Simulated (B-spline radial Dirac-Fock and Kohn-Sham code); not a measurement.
## Electron momentum distribution of Cf⁴²⁺: Compton profiles

System: Cf⁴²⁺, configuration [Kr] 4d10 4f10.

Method: the impulse approximation on configuration-average Dirac-Fock orbitals. Computed with a radial B-spline solver. pz is in atomic units of momentum; subshell profiles are per electron, for a selection of subshells; open shells are spread over both j values by their weights.

```tsv
pz	J total	J 3p3/2	J 3d5/2	J 4d5/2	J 4f7/2
4	1.951	0.0342	0.0231	0.0500	0.0388
5	1.822	0.0335	0.0231	0.0474	0.0384
7	1.502	0.0309	0.0229	0.0367	0.0359
10	1.028	0.0239	0.0219	0.0165	0.0268
15	0.5536	0.0110	0.0175	0.00314	0.0106
20	0.3297	0.00378	0.0116	0.00250	0.00331
30	0.1381	0.00154	0.00360	0.00129	0.000310
40	0.06774	0.00134	0.000968	0.000383	3.61e-05
60	0.02264	0.000451	8.23e-05	3.28e-05	1.03e-06
100	0.005589	3.84e-05	1.77e-06	< 1e-6	< 1e-6
```

Question: What is the peak value J(0), and which subshell contributes most to it?

Answer: J(0) = 2.169. The 4d5/2 subshell gives the largest part, 14 %.

Mean momentum ⟨p⟩ by subshell (a.u.): 1s1/2 127, 2s1/2 44.9, 2p1/2 57.9, 2p3/2 44.6, 3s1/2 22.0, 3p1/2 26.2, 3p3/2 22.2, 3d3/2 26.7, 3d5/2 25.5, 4s1/2 12.2, 4p1/2 13.8, 4p3/2 12.3, 4d3/2 13.9, 4d5/2 13.5, 4f5/2 15.0, 4f7/2 14.8.
